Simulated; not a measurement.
`CS[Si](Cl)(Cl)SC` → `Cl[Si]Cl` + `CSSC` at 600 K and 1 bar (silylene formation by 1,1-elimination).

Isolated molecules relaxed with PBE0-D4/def2-TZVP; ΔE leaves out vibrations. CCSD(T)/CBS is the MP2 limit (def2-TZVPP, def2-QZVPP) plus CCSD(T) − MP2 in def2-TZVPP, frozen cores. This one scheme is used for every species. Each species was taken in one conformer, which may not be the lowest.

```
           species  CCSD(T)/CBS energy (Eh)  H − E (kJ/mol)  S (J/(mol·K))
`CS[Si](Cl)(Cl)SC`              -2084.07539           306.5          579.2
        `Cl[Si]Cl`              -1208.69388            36.3          319.6
            `CSSC`               -875.26995           258.0          406.9
```

H − E and S are ideal-gas, rigid-rotor, harmonic terms from PBE0-D4/def2-TZVP, for one conformer and one mirror image of each species. 1 Eh = 2625.50 kJ/mol, R = 8.31446 J/(mol·K).

**Question.** By hand: ΔE, ΔH, ΔS and ΔG.

**Answer.** ΔE = (-1208.69388) + (-875.26995) − (-2084.07539) = 0.11156 Eh = 292.9 kJ/mol. Δ(H − E) = 36.3 + 258.0 − 306.5 = -12.2, so ΔH = 280.7 kJ/mol. ΔS = 319.6 + 406.9 − 579.2 = 147.3 J/(mol·K). ΔG = 280.7 − 600 × (147.3)/1000 = 192.3 kJ/mol.

**Question.** By hand: the equilibrium constant, and the temperature at which ΔG would vanish if ΔH and ΔS stayed fixed.

**Answer.** log₁₀ K = −ΔG/(RT ln 10) = -16.7. ΔG = 0 at ΔH/ΔS = 1906 K.

The number of gas molecules changes by +1, which sets the sign of ΔS. A doubt of 5 kJ/mol in ΔE shifts log₁₀ K by 0.4 here. Other conformers and mirror images would add mixing entropy, several J/(mol·K) or more a flexible species. Modes under 60 cm⁻¹, often nearly free rotors, make the harmonic entropy too high. These are equilibria of isolated gas molecules and say nothing of rates. Largest T1 diagnostic: 0.013 (customary marks: 0.02 for closed shells, 0.045 for open ones).

Wall times of runs on species here (3 to 13 atoms): PBE0-D4/def2-TZVPP single point (3 runs), 1.2 to 9.5 s each on 2 threads, plus one NVIDIA H100 GPU for one of the runs; PBE0-D4/def2-TZVP vibrational analysis (3 runs), 7.5 s to 9.3 min each on 2 threads, plus one NVIDIA H100 GPU for one of the runs. The processor was AMD EPYC 7R13 (where recorded). Some hosts and some GPUs were shared with other jobs. The program was a development build.
